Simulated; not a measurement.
`C=[CH][Ga]([F])[F]` + `B[SeH]` → `B[Se]C=C` + `[F][GaH][F]` at 500 K and 1 bar (substitution at a C–Ga bond).

Computed with an electronic-structure code on PBE0-D4/def2-TZVP structures; ΔE is electronic, products minus reactants. CBS: MP2 limit from def2 TZ/QZ plus the TZ coupled-cluster correction, frozen cores. For Ga, Se outer-core shells are correlated without core-valence functions, which leaves a few kJ/mol of doubt a bond. Scalar relativity is left out up to krypton. Each species was taken in one conformer, which may not be the lowest.

```csv
species,CCSD(T)/CBS energy (Eh),H − E (kJ/mol),S (J/(mol·K))
`C=[CH][Ga]([F])[F]`,-2201.50275,163.3,401.9
`B[SeH]`,-2427.30556,99.1,288.4
`B[Se]C=C`,-2504.59221,205.7,369.8
`[F][GaH][F]`,-2124.20216,54.3,310.4
```

H − E and S are ideal-gas, rigid-rotor, harmonic terms from PBE0-D4/def2-TZVP, for one conformer and one mirror image of each species. 1 Eh = 2625.50 kJ/mol, R = 8.31446 J/(mol·K).

**Question.** By hand: ΔE, ΔH, ΔS and ΔG.

**Answer.** ΔE = (-2504.59221) + (-2124.20216) − (-2201.50275) − (-2427.30556) = 0.01394 Eh = 36.6 kJ/mol. Δ(H − E) = 205.7 + 54.3 − 163.3 − 99.1 = -2.4, so ΔH = 34.2 kJ/mol. ΔS = 369.8 + 310.4 − 401.9 − 288.4 = -10.1 J/(mol·K). ΔG = 34.2 − 500 × (-10.1)/1000 = 39.2 kJ/mol.

**Question.** By hand: the equilibrium constant, and the temperature at which ΔG would vanish if ΔH and ΔS stayed fixed.

**Answer.** log₁₀ K = −ΔG/(RT ln 10) = -4.1. ΔH and −TΔS have one sign here, so there is no such temperature.

The number of gas molecules stays the same, so ΔS is small and ΔH decides. A doubt of 5 kJ/mol in ΔE shifts log₁₀ K by 0.5 here. Other conformers and mirror images would add mixing entropy, several J/(mol·K) or more a flexible species. These are equilibria of isolated gas molecules and say nothing of rates. Largest T1 diagnostic: 0.015 (customary marks: 0.02 for closed shells, 0.045 for open ones).

ΔS is within the doubt of such terms, so its sign, and with it that verdict, could turn.

Wall-clock times of runs on species here (4 to 9 atoms): PBE0-D4/def2-TZVP relaxation (4 runs), 4.8 to 31 s each; PBE0-D4/def2-TZVP vibrational analysis (4 runs), 9 s to 2.9 min each. They ran on 2 to 4 threads of Arm Neoverse V2 or Intel Xeon 6975P-C (where recorded). Some hosts were shared, so the times are rough. The program was a development build.
